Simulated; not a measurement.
The terbium ion Tb2+, 63 electrons, occupied as [Xe] 4f9 (the NIST ground configuration). All-electron calculation, Dirac Kohn-Sham, PBE, spin-unpolarised, spherical densities, finite nucleus; open shells fill j = l - 1/2 first; Fermi nuclear charge, rms radius 5.06 fm. Program: a radial shooting solver on a logarithmic mesh with Libxc functionals.

Radial electron density D(r) = 4 pi r^2 rho(r):

```
   r/bohr * D(r) (the largest magnitude, 115, reaches the edge; | marks zero)
 0.003517 |             *
 0.004062 |                *
 0.004729 |                   *
 0.005505 |                       *
 0.006409 |                           *
 0.007461 |                               *
 0.008686 |                                   *
  0.01011 |                                      *
  0.01177 |                                        *
   0.0137 |                                          *
  0.01595 |                                          *
  0.01857 |                                         *
  0.02162 |                                       *
  0.02517 |                                     *
   0.0293 |                                     *
  0.03411 |                                      *
  0.03971 |                                         *
  0.04623 |                                              *
  0.05382 |                                                   *
  0.06266 |                                                      *
  0.07294 |                                                     *
  0.08492 |                                                  *
  0.09807 |                                             *
   0.1142 |                                         *
   0.1329 |                                         *
   0.1547 |                                             *
   0.1801 |                                                *
   0.2097 |                                              *
   0.2441 |                                      *
   0.2842 |                            *
   0.3309 |                     *
   0.3852 |                    *
   0.4484 |                       *
    0.522 |                        *
   0.6077 |                     *
   0.7075 |                *
   0.8236 |           *
   0.9588 |       *
    1.116 |     *
    1.299 |    *
    1.513 |   *
    1.761 |  *
     2.05 | *
    2.368 |*
    2.756 *
    3.209 *
    3.736 *
    4.349 *
    5.063 *
    5.894 *
```

D(r) has 4 maxima, at r = 0.0150, 0.0663, 0.185, 0.506 bohr, and minima at 0.0288, 0.121, 0.361 bohr, inside which lie 2.01, 11.13, 29.37 electrons.

Time and hardware: the run behind this needed 0.23 s on one thread (processor not recorded).
